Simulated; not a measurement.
Two isomers of CH8GeSSi: A = `[SiH3][CH2][GeH2][SH]`, B = `C[SiH2][GeH2][SH]`.

Gas-phase electronic energies from the program, PBE0-D4/def2-TZVP geometries. CCSD(T)/CBS is the MP2 limit (def2-TZVPP, def2-QZVPP) plus CCSD(T) − MP2 in def2-TZVPP, frozen cores. DFT in def2-TZVPP. B3LYP here is the variant with VWN-RPA as its local correlation; programs differ in this. For Ge outer-core shells are correlated without core-valence functions, which leaves a few kJ/mol of doubt a bond. Scalar relativity is left out up to krypton. One conformer a species, not always the lowest.

Task: Which isomer does CCSD(T)/CBS put lower? Give the gap. (An estimate is asked.)

Result: The calculation gave: B, by 22.2 kJ/mol.

Task: Give E(B) − E(A) in kJ/mol with PBE-D4, CCSD(T)/def2-TZVPP, HF/def2-TZVPP, ωB97M-V, CCSD/def2-TZVPP, B3LYP, MP2/def2-TZVPP. (Estimate.)

Result: the program gave: PBE-D4 -36.0, CCSD(T)/def2-TZVPP -20.2, HF/def2-TZVPP -20.4, ωB97M-V -23.5, CCSD/def2-TZVPP -20.4, B3LYP -32.2, MP2/def2-TZVPP -16.2. None reverses the order clearly.

Largest T1 diagnostic: 0.011.

From PBE to PBE0 (25 % exact exchange), in def2-TZVPP and without D4, E(B) − E(A) moves by +3.7 kJ/mol.

Wall times of runs on species here (12 atoms): PBE-D4/def2-TZVPP single point (2 runs), 3.1 to 3.4 s each; CCSD(T)/def2-TZVPP single point (2 runs), 3.2 to 5.3 min each. They ran on 4 threads of AMD EPYC 7B13 or Arm Neoverse V1. The hosts were shared with other jobs. The program was a development build.
